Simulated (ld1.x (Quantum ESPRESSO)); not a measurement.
Pseudopotential generation for gallium (Ga): ultrasoft, PBEsol, scalar-relativistic.

- Element: Ga
- Generator: ld1.x (Quantum ESPRESSO) 7.5
- Type: ultrasoft
- Functional: PBEsol
- Relativity: scalar-relativistic
- Frozen core: [Ar]
- Valence charge: 13
- Reference configuration: 3d10 4s2 4p0.75 (charge +0.25)
- Partial waves: 4s (bound): rcut 1.50, rcutus 1.65 bohr; 4s channel at 1.65 Ry: rcut 1.50, rcutus 1.65 bohr; 4p (bound): rcut 2.65, rcutus 3.05 bohr; 4p channel at 0.75 Ry: rcut 2.65, rcutus 3.05 bohr; 3d (bound): rcut 0.45, rcutus 0.60 bohr; 3d channel at -0.9 Ry: rcut 0.45, rcutus 0.60 bohr
- Local potential: all-electron potential smoothed inside 2.20 bohr (lloc = -2)
- Core correction: none
- Augmentation charge: PSQ, radius 0.40 bohr

All-electron outer shells of the reference configuration (PBEsol, scalar-relativistic, ld1.x):

| shell | level (eV) | outermost node (bohr) | outermost maximum (bohr) |
| --- | --- | --- | --- |
| 3s | -149.62 | 0.27 | 0.56 |
| 3p | -100.52 | 0.24 | 0.56 |
| 3d | -21.00 | – | 0.53 |
| 4s | -10.65 | 0.81 | 1.87 |
| 4p | -4.04 | 0.87 | 2.47 |

(1) Estimate the cutoffs (Ry, on a coarse ladder) from which the occupation-weighted sum of valence levels, in a spherical-Bessel basis at the reference potential, stays within 10 and 1 mRy of its value at 400 Ry.

(2) What does a ghost test show?

(3) Is the overlap operator S = 1 + Σ q|β⟩⟨β| positive definite (Bessel basis up to 400 Ry)?

(4) Which valence shell sets the plane-wave cutoff?

Answers

(1) 300 Ry and over 300 Ry.

(2) No extra level below or beside the all-electron valence levels (s, p, d, f tested).

(3) Yes: its lowest eigenvalue is 0.21 (p channel).

(4) 3d: its level needs 300 Ry to come within 1 mRy, against 15 Ry for 4s.

Test run stopped at test 1 of 7 (negative rho).

The run behind this needed 0.99 s of wall time on one thread (processor not recorded).
